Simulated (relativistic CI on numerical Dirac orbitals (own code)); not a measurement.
# Energy levels of Es VI

Calculated at this level of theory: Dirac-Coulomb-Breit CI, separate exchange-only KLI orbitals for each configuration, model QED, valence Slater integrals scaled by 0.85 (own radial code, finite nucleus).

CI space (outside the closed core [Rn]): 5f⁸.

The lowest level is 5f⁸ ⁷F6, with 67 % of that term; Hund's rules for 5f⁸ give ⁷F with J = 6, in agreement.

| No. | Configuration | Term | J | E (cm⁻¹) | % | Lifetime (s) | jj configuration (%) |
| --- | --- | --- | --- | --- | --- | --- | --- |
| 1 | 5f⁸ | ⁷F | 6 | 0.0 | 67 |  | 5f5/2^5 5f7/2^3 (38) |
| 2 | 5f⁸ | ⁷F | 4 | 5179.7 | 40 | 4.69e+04 | 5f7/2^2 (48) |
| 3 | 5f⁸ | ⁷F | 5 | 7094.0 | 78 | 6.69e-02 | 5f5/2^5 5f7/2^3 (53) |
| 4 | 5f⁸ | ⁷F | 3 | 10390.8 | 64 | 9.58e-02 | 5f5/2^5 5f7/2^3 (57) |
| 5 | 5f⁸ | ⁷F | 2 | 10502.0 | 52 |  | 5f5/2^4 5f7/2^4 (33) |
| 6 | 5f⁸ | ⁷F | 1 | 13221.7 | 67 | 3.68e-01 | 5f5/2^5 5f7/2^3 (48) |
| 7 | 5f⁸ | ⁷F | 0 | 13389.8 | 63 | 8.86e+02 | 5f5/2^4 5f7/2^4 (45) |
| 8 | 5f⁸ | ³H | 6 | 18133.0 | 19 | 1.30e-02 | 5f7/2^2 (54) |
| 9 | 5f⁸ | ⁷F | 4 | 20275.1 | 49 | 9.80e-03 | 5f5/2^4 5f7/2^4 (43) |
| 10 | 5f⁸ | ⁵L | 10 | 23882.2 | 61 |  | 5f5/2^5 5f7/2^3 (76) |
| 11 | 5f⁸ | ⁵D | 4 | 23976.6 | 32 | 1.18e-02 | 5f5/2^5 5f7/2^3 (53) |
| 12 | 5f⁸ | ⁵H | 7 | 25004.3 | 24 | 6.11e-02 | 5f5/2^5 5f7/2^3 (89) |
| 13 | 5f⁸ | ⁵H | 5 | 26139.3 | 31 | 1.33e-02 | 5f5/2^5 5f7/2^3 (68) |
| 14 | 5f⁸ | ³P | 2 | 26792.5 | 35 | 6.74e-03 | 5f7/2^2 (36) |
| 15 | 5f⁸ | ⁵L | 8 | 27551.2 | 36 | 2.56e+00 | 5f5/2^5 5f7/2^3 (72) |
| 16 | 5f⁸ | ⁵G | 3 | 27754.0 | 39 | 1.76e-02 | 5f5/2^5 5f7/2^3 (67) |
| 17 | 5f⁸ | ⁵L | 9 | 28170.0 | 59 | 4.73e-01 | 5f5/2^5 5f7/2^3 (54) |
| 18 | 5f⁸ | ⁵L | 6 | 28976.4 | 31 | 1.37e-02 | 5f5/2^4 5f7/2^4 (47) |
| 19 | 5f⁸ | ⁵G | 2 | 30177.0 | 64 | 2.80e-02 | 5f5/2^5 5f7/2^3 (53) |
| 20 | 5f⁸ | ⁵F | 5 | 31560.4 | 28 | 9.61e-03 | 5f5/2^5 5f7/2^3 (83) |
| 21 | 5f⁸ | ³H | 6 | 32249.8 | 26 | 1.70e-02 | 5f5/2^5 5f7/2^3 (56) |
| 22 | 5f⁸ | ³P | 0 | 33035.4 | 37 | 5.87e-03 | 5f5/2^5 5f7/2^3 (35) |
| 23 | 5f⁸ | ⁵L | 7 | 33044.7 | 31 | 5.47e-02 | 5f5/2^4 5f7/2^4 (60) |
| 24 | 5f⁸ | ⁵D | 3 | 34213.4 | 37 | 1.03e-02 | 5f5/2^5 5f7/2^3 (43) |
| 25 | 5f⁸ | ⁵F | 4 | 34265.9 | 35 | 3.62e-02 | 5f5/2^4 5f7/2^4 (50) |
| 26 | 5f⁸ | ³H | 5 | 34295.9 | 24 | 1.12e-02 | 5f5/2^5 5f7/2^3 (61) |
| 27 | 5f⁸ | ³I | 7 | 35322.4 | 26 | 4.72e-02 | 5f5/2^4 5f7/2^4 (54) |
| 28 | 5f⁸ | ⁵I | 8 | 36658.7 | 42 | 4.64e-02 | 5f5/2^4 5f7/2^4 (73) |
| 29 | 5f⁸ | ⁵D | 2 | 37125.7 | 29 | 3.06e-02 | 5f5/2^5 5f7/2^3 (60) |
| 30 | 5f⁸ | ⁵I | 4 | 37328.8 | 33 | 1.86e-02 | 5f5/2^4 5f7/2^4 (50) |
| 31 | 5f⁸ | ⁵F | 1 | 38047.1 | 43 | 6.24e-03 | 5f5/2^5 5f7/2^3 (46) |
| 32 | 5f⁸ | ⁵G | 6 | 38547.2 | 46 | 4.65e-02 | 5f5/2^4 5f7/2^4 (47) |
| 33 | 5f⁸ | ⁵H | 4 | 38682.5 | 28 | 1.56e-02 | 5f5/2^4 5f7/2^4 (55) |
| 34 | 5f⁸ | ³O | 10 | 38838.8 | 31 | 1.90e-02 | 5f5/2^4 5f7/2^4 (75) |
| 35 | 5f⁸ | ⁵K | 9 | 39151.6 | 40 | 2.59e-02 | 5f5/2^4 5f7/2^4 (56) |
| 36 | 5f⁸ | ⁵F | 2 | 39152.2 | 31 | 1.86e-02 | 5f5/2^4 5f7/2^4 (50) |
| 37 | 5f⁸ | ⁵D | 3 | 39620.7 | 55 | 4.95e-03 | 5f5/2^3 5f7/2^5 (47) |
| 38 | 5f⁸ | ⁵K | 8 | 39673.3 | 47 | 7.18e-02 | 5f5/2^5 5f7/2^3 (54) |
| 39 | 5f⁸ | ⁵K | 5 | 40165.3 | 27 | 9.57e-03 | 5f5/2^4 5f7/2^4 (71) |
| 40 | 5f⁸ | ⁵H | 6 | 40313.5 | 41 | 2.15e-02 | 5f5/2^4 5f7/2^4 (62) |
| 41 | 5f⁸ | ⁵H | 3 | 40747.1 | 49 | 1.56e-02 | 5f5/2^4 5f7/2^4 (61) |
| 42 | 5f⁸ | ⁵G | 5 | 40799.6 | 27 | 2.90e-02 | 5f5/2^4 5f7/2^4 (48) |
| 43 | 5f⁸ | ⁵D | 3 | 41121.8 | 25 | 9.48e-03 | 5f5/2^4 5f7/2^4 (47) |
| 44 | 5f⁸ | ⁵D | 4 | 42867.6 | 24 | 7.44e-03 | 5f5/2^4 5f7/2^4 (58) |
| 45 | 5f⁸ | ⁵D | 1 | 43099.5 | 29 | 3.91e-03 | 5f5/2^3 5f7/2^5 (49) |

Energies count from the lowest computed level; lifetimes are radiative, by E1, M1, E2, M2 decay to levels of this space only; some are left blank where a channel outside the calculation adds to the decay or the decay crosses a small, uncertain gap. Filled j subshells are mostly left out of the jj labels.

The mean weight of the leading LS term, summed over parents, in these 45 levels is 40 %, and that of the leading jj configuration (from the same eigenvectors) 55 %, so jj coupling describes them better and the LS labels are nominal.

One configuration and one scale for all Slater integrals: terms of lower spin can come out thousands of cm⁻¹ low, and their order can be wrong.

LS names give the leading component of a level, which can be under half, so a name can repeat, a term be missing and a line seem to break the LS rules.

Timing: the run behind this took 0.37 s (wall time) on one thread (processor not recorded).
